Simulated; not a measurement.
Gas-phase electronic energies from the program, PBE0-D4/def2-TZVP geometries. CCSD(T)/CBS adds triple-zeta CCSD(T) − MP2 to the extrapolated MP2 energy (def2 sets, frozen cores). This one scheme is used for every species. DFT in def2-TZVPP. HSE06 is defined as in plane-wave codes. Scalar relativity is left out up to krypton. One conformer a species, not always the lowest.

`[SiH3][O][Zn][Cl]` + H–F → `[F][Zn][Cl]` + silanol  (ligand exchange at a Zn–O bond)

CCSD(T)/CBS gives -4.7 kJ/mol.

(1) Another level gave -11.0 kJ/mol. Which?
A. CCSD/def2-TZVPP
B. HSE06/def2-TZVPP
C. BHLYP-D4/def2-TZVPP
D. BLYP/def2-TZVPP

Largest T1 diagnostic among the species: 0.016.

Results:

(1) B. HSE06 -11.0, CCSD/def2-TZVPP -2.4, BLYP -20.5, BHLYP-D4 -6.9 kJ/mol.

From PBE to PBE0 (25 % exact exchange), in def2-TZVPP and without D4, ΔE moves by +5.0 kJ/mol. In def2-TZVPP, CCSD(T) changes the Hartree–Fock value by +12.1 kJ/mol (the triples alone add +1.6 kJ/mol) and MP2 by +15.8 kJ/mol. The D4 term adds +5.6 kJ/mol with B3LYP and +3.2 kJ/mol with PBE0; it sums over pairs of atoms, weighted by their polarisabilities, and B3LYP, whose exchange is more repulsive, gets the larger term.

B3LYP here is the variant with VWN-RPA as its local correlation; programs differ in this.

Wall-clock times of runs on species here (2 to 7 atoms): PBE0-D4/def2-TZVPP single point (4 runs), 0.15 to 3.1 s each; PBE0-D4/def2-TZVP vibrational analysis (4 runs), 1.2 to 87 s each. They ran on 2 to 4 threads of Arm Neoverse V1 (where recorded). Some hosts were shared, so the times are rough. The program was a development build.
